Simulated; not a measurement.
Consider the substitution at a C–Al bond: `C=[CH][Al]([CH3])[SiH3]` + `[OH][AlH2]` → `C=C[O][AlH2]` + `[CH3][AlH][SiH3]`.

Computed with an electronic-structure code on PBE0-D4/def2-TZVP structures; ΔE is electronic, products minus reactants. CCSD(T)/CBS is the MP2 limit (def2-TZVPP, def2-QZVPP) plus CCSD(T) − MP2 in def2-TZVPP, frozen cores. This one scheme is used for every species. Functionals use def2-TZVPP. B3LYP here is the variant with VWN-RPA as its local correlation; programs differ in this. One conformer a species, not always the lowest.

Task: Is it downhill or uphill in electronic energy at CCSD(T)/CBS, and by how much? (Best estimate.)

Result: Computed: Uphill: ΔE = +77.7 kJ/mol.

Task: What do these levels give: PBE-D4, PBE0-D4, B3LYP-D4, ωB97X-V, B2PLYP, HF/def2-TZVPP, MP2/def2-TZVPP, CCSD(T)/def2-TZVPP, MP2/def2-QZVPP, HF/CBS(def2), MP2/CBS(def2), CCSD/CBS(def2)? (Estimate.)

Result: Computed: PBE-D4 63.6, PBE0-D4 65.7, B3LYP-D4 64.5, ωB97X-V 64.8, B2PLYP 68.3, HF/def2-TZVPP 58.3, MP2/def2-TZVPP 80.9, CCSD(T)/def2-TZVPP 74.7, MP2/def2-QZVPP 82.5, HF/CBS(def2) 57.8, MP2/CBS(def2) 83.9, CCSD/CBS(def2) 76.0 kJ/mol.

Largest T1 diagnostic among the species: 0.013.

The D4 term adds +3.9 kJ/mol with B3LYP and +2.5 kJ/mol with PBE0; it sums over pairs of atoms, weighted by their polarisabilities, and B3LYP, whose exchange is more repulsive, gets the larger term. In def2-TZVPP, CCSD(T) changes the Hartree–Fock value by +16.5 kJ/mol (the triples alone add +1.8 kJ/mol) and MP2 changes it by +22.7 kJ/mol.

Wall times of runs on species here (5 to 14 atoms): PBE-D4/def2-TZVPP single point (4 runs), 0.7 to 3.4 s each on 2 to 4 threads; wB97X-V/def2-TZVPP single point (4 runs), 2.2 to 11 s each on 2 to 4 threads; PBE0-D4/def2-TZVP relaxation (4 runs), 2.9 to 37 s each on 2 to 4 threads; PBE0-D4/def2-TZVP vibrational analysis (3 runs), 22 s to 2.1 min each on 2 threads. The processor was Arm Neoverse V1 (where recorded). Some hosts were shared, so the times are rough. The program was a development build.
